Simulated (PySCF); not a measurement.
H₄Al₂F₂O₄, singlet, at a GFN2-xTB geometry (such geometries of metal compounds can be far from the true shape); M062X/3-21G in PySCF.

The PySCF input:
```python
from pyscf import gto, scf, dft

mol = gto.M(
    atom='''
Al    1.358020    0.016344   -0.020348
Al   -1.358020   -0.016344    0.020348
F    -0.014347    1.198375    0.005026
O     2.078310    0.018844    1.439716
H     2.366784    0.018540    2.335719
O     2.099921    0.031324   -1.474363
H     2.179782    0.036220   -2.413604
F     0.014347   -1.198375   -0.005026
O    -2.099921   -0.031324    1.474363
H    -2.179782   -0.036220    2.413604
O    -2.078310   -0.018844   -1.439716
H    -2.366784   -0.018540   -2.335719
''',
    basis='3-21g',
    charge=0,
    spin=0,
    verbose=4,
)

mf = dft.RKS(mol)
mf.xc = 'm062x'
mf.DIIS = scf.ADIIS
mf.kernel()
mf.analyze()
```

What the program printed (banner, timings and long lists left out):

```
PySCF version 2.14.0

[INPUT] verbose = 4
[INPUT] num. atoms = 12
[INPUT] num. electrons = 80
[INPUT] charge = 0
[INPUT] spin (= nelec alpha-beta = 2S) = 0
[INPUT] symmetry False subgroup None
[INPUT] Mole.unit = angstrom
[INPUT] Symbol           X                Y                Z      unit          X                Y                Z       unit  Magmom
[INPUT]  1 Al     1.358020000000   0.016344000000  -0.020348000000 AA    2.566285871682   0.030885683780  -0.038452147183 Bohr   0.0
[INPUT]  2 Al    -1.358020000000  -0.016344000000   0.020348000000 AA   -2.566285871682  -0.030885683780   0.038452147183 Bohr   0.0
[INPUT]  3 F     -0.014347000000   1.198375000000   0.005026000000 AA   -0.027111900709   2.264600544526   0.009497763502 Bohr   0.0
[INPUT]  4 O      2.078310000000   0.018844000000   1.439716000000 AA    3.927436701945   0.035609999091   2.720668937154 Bohr   0.0
[INPUT]  5 H      2.366784000000   0.018540000000   2.335719000000 AA    4.472573556003   0.035035522349   4.413869213943 Bohr   0.0
[INPUT]  6 O      2.099921000000   0.031324000000  -1.474363000000 AA    3.968275573223   0.059193781126  -2.786142278192 Bohr   0.0
[INPUT]  7 H      2.179782000000   0.036220000000  -2.413604000000 AA    4.119190991257   0.068445880232  -4.561050533155 Bohr   0.0
[INPUT]  8 F      0.014347000000  -1.198375000000  -0.005026000000 AA    0.027111900709  -2.264600544526  -0.009497763502 Bohr   0.0
[INPUT]  9 O     -2.099921000000  -0.031324000000   1.474363000000 AA   -3.968275573223  -0.059193781126   2.786142278192 Bohr   0.0
[INPUT] 10 H     -2.179782000000  -0.036220000000   2.413604000000 AA   -4.119190991257  -0.068445880232   4.561050533155 Bohr   0.0
[INPUT] 11 O     -2.078310000000  -0.018844000000  -1.439716000000 AA   -3.927436701945  -0.035609999091  -2.720668937154 Bohr   0.0
[INPUT] 12 H     -2.366784000000  -0.018540000000  -2.335719000000 AA   -4.472573556003  -0.035035522349  -4.413869213943 Bohr   0.0

nuclear repulsion = 600.159584723163
number of shells = 52
number of NR pGTOs = 156
number of NR cGTOs = 88
basis = 3-21g
ecp = {}

******** <class 'pyscf.dft.rks.RKS'> ********
method = RKS
initial guess = minao
damping factor = 0
level_shift factor = 0
DIIS = <class 'pyscf.scf.diis.ADIIS'>
diis_start_cycle = 1
diis_space = 8
diis_damp = 0
SCF conv_tol = 1e-09
SCF conv_tol_grad = None
SCF max_cycles = 50
direct_scf = True
direct_scf_tol = 1e-13
XC library pyscf.dft.libxc version 7.1.2
    S. Lehtola, C. Steigemann, M. J. T. Oliveira, and M. A. L. Marques,  SoftwareX 7, 1–5 (2018)
XC functionals = m062x
    Y. Zhao and D. G. Truhlar,  Theor. Chem. Acc. 120, 215 (2008)
    Y. Zhao and D. G. Truhlar,  Theor. Chem. Acc. 120, 215 (2008)
radial grids:
    Treutler-Ahlrichs [JCP 102, 346 (1995); DOI:10.1063/1.469408] (M4) radial grids

becke partition: Becke, JCP 88, 2547 (1988); DOI:10.1063/1.454033
pruning grids: <function nwchem_prune>
grids dens level: 3
symmetrized grids: False
atomic radii adjust function: <function treutler_atomic_radii_adjust>
small_rho_cutoff = 0
Set gradient conv threshold to 3.16228e-05
Initial guess from minao.
tot grids = 162448
init E= -982.883072457818
  HOMO = -0.493288572245658  LUMO = -0.10178735146702  gap/eV = 10.65329
cycle= 1 E= -982.393106740939  delta_E= 0.49  |g|= 1.16  |ddm|=  3.1
  HOMO = -0.235556485247894  LUMO = 0.089626836051754  gap/eV = 8.84869
cycle= 2 E= -982.390711331129  delta_E= 0.0024  |g|= 1.21  |ddm|= 1.65
  HOMO = -0.361024558101936  LUMO = 0.0621220333428885  gap/eV = 11.51441
cycle= 3 E= -982.616037006968  delta_E= -0.225  |g|= 0.0728  |ddm|= 0.864
  HOMO = -0.351706564896447  LUMO = 0.0621437419471  gap/eV = 11.26144
cycle= 4 E= -982.615974348265  delta_E= 6.27e-05  |g|= 0.0813  |ddm|= 0.0957
  HOMO = -0.358048796386171  LUMO = 0.0619788442597438  gap/eV = 11.42953
cycle= 5 E= -982.61691853661  delta_E= -0.000944  |g|= 0.00248  |ddm|= 0.0486
  HOMO = -0.357499150880628  LUMO = 0.0622897449686706  gap/eV = 11.42304
cycle= 6 E= -982.616919617827  delta_E= -1.08e-06  |g|= 0.00224  |ddm|= 0.00363
  HOMO = -0.357960987594744  LUMO = 0.0621596858806721  gap/eV = 11.43207
cycle= 7 E= -982.616919728474  delta_E= -1.11e-07  |g|= 0.00209  |ddm|= 0.00284
  HOMO = -0.357741777715106  LUMO = 0.0621941049460117  gap/eV = 11.42704
cycle= 8 E= -982.616920393821  delta_E= -6.65e-07  |g|= 0.000154  |ddm|= 0.00138
  HOMO = -0.357766838963168  LUMO = 0.0621932191900814  gap/eV = 11.42770
cycle= 9 E= -982.616920393946  delta_E= -1.26e-10  |g|= 0.000166  |ddm|= 0.000219
  HOMO = -0.35775253727073  LUMO = 0.0621939451727647  gap/eV = 11.42733
cycle= 10 E= -982.616920398054  delta_E= -4.11e-09  |g|= 1.11e-05  |ddm|= 0.000105
  HOMO = -0.357753246530655  LUMO = 0.0621936321382885  gap/eV = 11.42734
cycle= 11 E= -982.616920398076  delta_E= -2.14e-11  |g|= 5.02e-06  |ddm|= 6.89e-06
  HOMO = -0.357754050353896  LUMO = 0.0621930791752234  gap/eV = 11.42734
Extra cycle  E= -982.616920398087  delta_E= -1.18e-11  |g|= 3.28e-06  |ddm|= 1.21e-05
converged SCF energy = -982.616920398087
**** SCF Summaries ****
Total Energy =                        -982.616920398087473
Nuclear Repulsion Energy =             600.159584723162766
One-electron Energy =                -2562.613006264878095
Two-electron Energy =                  979.836501143627856
Two-electron Coulomb Energy =         1074.107515073465720
DFT Exchange-Correlation Energy =      -94.271013929837920
HOMO-LUMO gap [eV] =                    11.427343449607813
**** MO energy ****
MO #1   energy= -56.5043333735375  occ= 2
MO #2   energy= -56.5041858789686  occ= 2
MO #3   energy= -25.1600806672352  occ= 2
MO #4   energy= -25.1592410834183  occ= 2
MO #5   energy= -19.5001678119015  occ= 2
MO #6   energy= -19.5000892797926  occ= 2
MO #7   energy= -19.4987270453689  occ= 2
MO #8   energy= -19.4986730552275  occ= 2
MO #9   energy= -4.3989540029785   occ= 2
MO #10  energy= -4.39831105405838  occ= 2
MO #11  energy= -2.89026294925485  occ= 2
MO #12  energy= -2.89004539217081  occ= 2
MO #13  energy= -2.88907417378958  occ= 2
MO #14  energy= -2.88872996436156  occ= 2
MO #15  energy= -2.88863884718881  occ= 2
MO #16  energy= -2.88852363593238  occ= 2
MO #17  energy= -1.36052659809824  occ= 2
MO #18  energy= -1.33304977756373  occ= 2
MO #19  energy= -1.07507996706215  occ= 2
MO #20  energy= -1.07421140026323  occ= 2
MO #21  energy= -1.06560946970427  occ= 2
MO #22  energy= -1.06515993313606  occ= 2
MO #23  energy= -0.644879099513514 occ= 2
MO #24  energy= -0.626733571782359 occ= 2
MO #25  energy= -0.588702902546941 occ= 2
MO #26  energy= -0.587492307878589 occ= 2
MO #27  energy= -0.581864240115391 occ= 2
MO #28  energy= -0.572042006897453 occ= 2
MO #29  energy= -0.566061431251035 occ= 2
MO #30  energy= -0.536524462785676 occ= 2
MO #31  energy= -0.519968835503335 occ= 2
MO #32  energy= -0.516516676265972 occ= 2
MO #33  energy= -0.386930245050108 occ= 2
MO #34  energy= -0.384815893249322 occ= 2
MO #35  energy= -0.379761937084344 occ= 2
MO #36  energy= -0.378624809874615 occ= 2
MO #37  energy= -0.360806904993853 occ= 2
MO #38  energy= -0.360473785938064 occ= 2
MO #39  energy= -0.35865065152302  occ= 2
MO #40  energy= -0.357754050353896 occ= 2
MO #41  energy= 0.0621930791752234 occ= 0
MO #42  energy= 0.10985451416973   occ= 0
MO #43  energy= 0.128161096006005  occ= 0
MO #44  energy= 0.133602054837795  occ= 0
MO #45  energy= 0.165770457886371  occ= 0
MO #46  energy= 0.182642708244529  occ= 0
MO #47  energy= 0.189726558656455  occ= 0
MO #48  energy= 0.225094738683193  occ= 0
 ** Mulliken pop on meta-lowdin orthogonal AOs  **
 ** Mulliken pop  **
 ** Mulliken atomic charges  **
charge of    0Al =      1.09611
charge of    1Al =      1.09611
charge of    2F =     -0.39462
charge of    3O =     -0.67398
charge of    4H =      0.32391
charge of    5O =     -0.67267
charge of    6H =      0.32126
charge of    7F =     -0.39462
charge of    8O =     -0.67267
charge of    9H =      0.32126
charge of   10O =     -0.67398
charge of   11H =      0.32391
Dipole moment(X, Y, Z, Debye):  0.00000, -0.00000, -0.00000
```
